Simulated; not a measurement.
Md3+, 98 electrons, occupied as [Rn] 5f12 (the NIST ground configuration). All-electron calculation, scalar-relativistic Kohn-Sham, Slater X-alpha with alpha = 0.975, spin-polarised, spherical densities, finite nucleus; open shells are filled with parallel spins first (spin-orbit coupling, left out, can overturn this in heavy ions); Fermi nuclear charge, rms radius 5.89 fm (estimated from 0.836 A^(1/3) + 0.57 fm). Program: a radial shooting solver on a logarithmic mesh with Libxc functionals.

Unscreened Slater integrals over Kohn-Sham orbitals (eV). They are taken over the spin-up orbitals.

| integral | value |
|---|---|
| F0(5f,5f) | 25.100 |
| F2(5f,5f) | 12.558 |
| F4(5f,5f) | 8.2429 |
| F6(5f,5f) | 6.0700 |
| F0(5f,6p) | 19.009 |
| F2(5f,6p) | 8.1057 |
| G2(5f,6p) | 4.8271 |
| G4(5f,6p) | 3.6463 |
| F0(5f,6s) | 22.110 |
| G3(5f,6s) | 6.5232 |
| F0(6p,6p) | 16.540 |
| F2(6p,6p) | 9.0843 |
| F0(6p,6s) | 18.104 |
| G1(6p,6s) | 11.078 |
| F0(6s,6s) | 20.480 |

Derived for the open shells (J is the average intra-shell exchange parameter used in DFT+U). 5f: F4/F2 = 0.656, F6/F2 = 0.483, J = (286 F2 + 195 F4 + 250 F6)/6435 = 1.044 eV.

Run time: the calculation behind this took 0.39 s of wall time on one thread (processor not recorded).
